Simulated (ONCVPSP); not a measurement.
# Pseudopotentials across the periodic table

Generated with ld1.x 7.5 (TM, RRKJ, ultrasoft, PAW), atompaw 4.2 or ONCVPSP 4.0.1. The cutoff is in Ry: for ld1.x and atompaw files where the sum of valence levels is converged to 10 mRy in a Bessel basis, for ONCV files where the hardest occupied wave has 1 mHa per electron of residual kinetic energy. The error is the largest all-electron minus pseudo excitation energy over each file’s own four to seven test configurations (ionisations up to +4, promotions, holes and added fractions of an electron), all of which were solved. The labels leave out finer settings (local radius, basis sizes, second energies), which also bear on the numbers. Spin-polarised tests are not counted. The rows are a selection from randomly drawn settings: files with unsolved tests, undetermined cutoffs or missed reference levels are left out.

A true bound ghost makes a file unfit for plane-wave use even where its test errors are small: the radial tests pick states by their node count and pass the ghost by.

```tsv
element	potential	cutoff (Ry)	largest error (meV)	bound ghosts
Be	ONCV, PBE, scalar-relativistic, rc 0.85/4.00/3.60 (spd), local smoothed, core correction no, reference 1s2 2s1 2p1, qcut 11/4/1.8, projectors 2/2/2	181	+185	none
B	ONCV, PBEsol, non-relativistic, rc 1.55/3.30/2.70 (spd), local smoothed, core correction yes, reference 2s2 2p1, qcut 5.3/4.5/3.3, projectors 2/2/2	21	+327	none
Sb	ONCV, PBEsol, fully relativistic, rc 1.90/2.45 (sp), local smoothed, core correction no, reference 5s2 5p2.75, qcut 3/2.8, projectors 1/2	42	-37	s
Lu	ONCV, PBEsol, scalar-relativistic, rc 1.55/2.50/2.90/0.80 (spdf), local smoothed, core correction yes, reference 4f14 5s2 5p6 5d1 6s1.5 6p0.5, qcut 7.8/5.7/6.2/18.5, projectors 2/2/2/3	337	-79	s, p, d, f
Pt	ONCV, PBE, scalar-relativistic, rc 1.50/1.50/1.85/1.85 (spdf), local smoothed, core correction no, reference 5s2 5p6 5d9 6s1, qcut 8.8/7.9/9.8/6.1, projectors 2/2/2/2	56	-14	none
Pb	ONCV, LDA (Perdew-Zunger), scalar-relativistic, rc 1.55/1.30/1.75 (spd), local smoothed, core correction yes, reference 5s2 5p6 5d10 6s1 6p3, qcut 9.3/12.3/9.6, projectors 3/2/2	96	-42	none
Pb	ONCV, LDA (Perdew-Wang 92), scalar-relativistic, rc 1.25/1.80/2.05 (spd), local smoothed, core correction yes, reference 5s2 5p6 5d10 6s2 6p2, qcut 8.6/9.7/7.4, projectors 3/2/2	67	-26	s
Ra	ONCV, PBEsol, scalar-relativistic, rc 2.75/3.50/2.75 (spd), local d, core correction yes, reference 6s2 6p6 7s2, qcut 5.5/4/3.2, projectors 2/2/0	18	+28	none
```

**Question.** Fill in the row for I: ONCV, PBE, scalar-relativistic, rc 0.95/1.40/1.30/1.05 (spdf), local smoothed, core correction yes, reference 4s2 4p6 4d10 5s2 5p5, qcut 9.7/8.7/13.6/11.2, projectors 2/2/2/1.

**Answer.** cutoff 109 Ry, largest error -17 meV, bound ghosts: none.

Cost: 9 timed runs behind this took 2.7 to 6.9 s of wall time each (median 4.1 s), on one thread (processor not recorded). Launch command of the longest: `oncvpsp.x < Lu.dat > Lu.out`.
